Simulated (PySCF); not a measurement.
Species: ZrCp2Cl2, C10H10Cl2Zr (singlet state).
Bonds: Zr1–C2, Zr1–C3, Zr1–C4, Zr1–C5, Zr1–C6, Zr1–C12, Zr1–C13, Zr1–C14, Zr1–C15, Zr1–C16, Zr1–Cl22, Zr1–Cl23, C2–C3, C2–C6, C3–C4, C4–C5, C5–C6, C12–C13, C12–C16, C13–C14, C14–C15, C15–C16. Hydrogens: H7 on C2; H8 on C3; H9 on C4; H10 on C5; H11 on C6; H17 on C12; H18 on C13; H19 on C14; H20 on C15; H21 on C16.

Computed by this run: PBE0-D3(BJ)/def2-SVP geometry optimisation, gas phase, def2 core potentials past Kr in PySCF; density fitting, grid level 1; the optimiser is geomeTRIC in internal coordinates, started from a GFN2-xTB structure with every atom displaced at random (about 0.03 Å).

Step 0: E = -36827.9355 eV
```
atom  x, y, z in Å  |  force x, y, z in eV/Å
Zr1     0.7541   -0.0822    0.0176   -2.935   1.854  -0.487
C2     -1.3420    0.1844    1.4342    1.199   0.660   0.989
C3     -0.4678    1.1815    1.8358    3.858  -0.068   1.859
C4      0.8091    0.5346    2.4246   -6.013  -1.950  -2.196
C5      0.4820   -0.8812    2.3138    1.616   1.657   1.890
C6     -0.7691   -1.0568    1.7029   -0.216  -1.828   0.337
H7     -2.3102    0.3723    1.1070   -1.860   0.204  -1.004
H8     -0.5375    2.2741    1.8622   -0.422  -0.208  -0.440
H9      1.5366    1.0263    2.9919    1.526   0.715   0.537
H10     1.1140   -1.6391    2.7998   -0.256  -0.043  -0.579
H11    -1.2819   -2.0371    1.6284    0.382   0.551  -0.276
C12    -1.1498   -0.6116   -1.5140   -2.974   2.230   0.687
C13    -0.0693   -1.1365   -2.1035    2.820  -2.307  -1.064
C14     0.8115   -0.0913   -2.4384    2.805  -1.764  -2.133
C15     0.1837    1.0805   -2.1634   -1.008   3.977  -0.149
C16    -1.0528    0.8405   -1.5608   -0.221  -1.978  -0.063
H17    -2.0534   -1.1370   -1.2779   -0.464  -0.428   0.529
H18     0.1706   -2.2013   -2.2444   -0.193   0.337   0.098
H19     1.8054   -0.2196   -2.9658   -1.173   0.206   0.794
H20     0.4688    2.1262   -2.4143    0.374  -0.854   0.236
H21    -1.8882    1.5122   -1.3952    0.183   0.299   0.388
Cl22    2.3281    1.6159   -0.0037    0.963   1.278   0.020
Cl23    2.3151   -1.6651   -0.0586    2.010  -2.539   0.026
```

Step 1: E = -36829.2347 eV
```
atom  x, y, z in Å  |  force x, y, z in eV/Å
Zr1     0.7464   -0.0742    0.0127   -0.280   0.604  -0.556
C2     -1.3487    0.1959    1.4694   -0.546   0.118  -0.091
C3     -0.4483    1.1841    1.8678    1.556  -0.248   0.569
C4      0.7136    0.5156    2.4073   -1.015   0.153   0.586
C5      0.4707   -0.8773    2.3622    0.404   0.656   0.469
C6     -0.7767   -1.0706    1.7341   -0.176  -0.426   0.128
H7     -2.3539    0.3901    1.0926    0.120  -0.140  -0.207
H8     -0.5170    2.2711    1.8640   -0.311  -0.026  -0.297
H9      1.4947    1.0339    2.9586    0.332  -0.111  -0.328
H10     1.1181   -1.6302    2.8087    0.018  -0.117  -0.289
H11    -1.2604   -2.0393    1.6220   -0.038  -0.011  -0.249
C12    -1.1884   -0.6092   -1.5229   -0.308   0.775  -0.242
C13    -0.0529   -1.1533   -2.1312    0.840  -0.160  -0.007
C14     0.8247   -0.0910   -2.4950   -0.211  -0.376  -0.326
C15     0.1782    1.1207   -2.2008   -0.603   0.362   0.289
C16    -1.0512    0.8255   -1.5686   -0.122  -0.958  -0.238
H17    -2.0935   -1.1455   -1.2316    0.193  -0.014   0.205
H18     0.1897   -2.2076   -2.2553   -0.089  -0.048   0.031
H19     1.7860   -0.2087   -2.9824    0.194   0.000   0.025
H20     0.4945    2.1394   -2.4169    0.347  -0.090   0.060
H21    -1.8659    1.5098   -1.3428    0.200   0.229   0.290
Cl22    2.3841    1.7229   -0.0118   -0.244  -0.111   0.067
Cl23    2.4135   -1.8124   -0.0618   -0.260  -0.060   0.111
```

**Question.** Estimate the geometry and energy of step 2. (The exact step hangs on the optimiser's Hessian estimate; all steps are aligned on step 1, rigid shifts and turns removed.)

**Answer.** E = -36829.4054 eV, largest force 0.773 eV/Å
```
atom  x, y, z in Å  |  force x, y, z in eV/Å
Zr1     0.7328   -0.0676    0.0098   -0.207   0.398  -0.418
C2     -1.3550    0.1969    1.4562   -0.150  -0.067  -0.036
C3     -0.4335    1.1774    1.8650    0.222   0.208   0.045
C4      0.6936    0.5255    2.4193   -0.025   0.002   0.773
C5      0.4650   -0.8613    2.3683    0.063   0.020   0.176
C6     -0.7845   -1.0753    1.7278    0.051   0.065   0.190
H7     -2.3482    0.3846    1.0384    0.221  -0.066  -0.053
H8     -0.5133    2.2621    1.8242   -0.239   0.021  -0.203
H9      1.5113    1.0431    2.9247    0.111  -0.174  -0.301
H10     1.1287   -1.6202    2.7742    0.043  -0.112  -0.155
H11    -1.2545   -2.0456    1.5779   -0.011  -0.019  -0.145
C12    -1.1901   -0.6029   -1.5166    0.008   0.050  -0.251
C13    -0.0446   -1.1590   -2.1254    0.292   0.101   0.102
C14     0.8167   -0.0942   -2.5045   -0.260  -0.016  -0.134
C15     0.1686    1.1241   -2.1906   -0.211  -0.124   0.160
C16    -1.0540    0.8168   -1.5517   -0.117  -0.321  -0.259
H17    -2.0772   -1.1446   -1.1871    0.136  -0.028   0.136
H18     0.1985   -2.2142   -2.2372   -0.098  -0.040   0.011
H19     1.7862   -0.2081   -2.9799    0.130   0.028   0.016
H20     0.5179    2.1347   -2.3823    0.228  -0.003   0.025
H21    -1.8427    1.5147   -1.2723    0.189   0.114   0.176
Cl22    2.3515    1.7342   -0.0069   -0.131  -0.050   0.058
Cl23    2.3841   -1.8316   -0.0531   -0.247   0.014   0.090
```

The energy changes by -0.1706 eV. The first-order estimate −F·Δx gives -0.2371 eV and the mean of the old and new forces, exact on a quadratic surface, -0.1694 eV. The step makes an angle of 63° with the force vector and moves no atom by more than 0.074 Å.

What follows is the cost of the whole optimisation. Time: 13 min wall, 27 min CPU; peak memory 1.8 GiB. Hardware: an Intel Xeon Platinum 8259CL at 2.50 GHz with 2 threads, shared host.
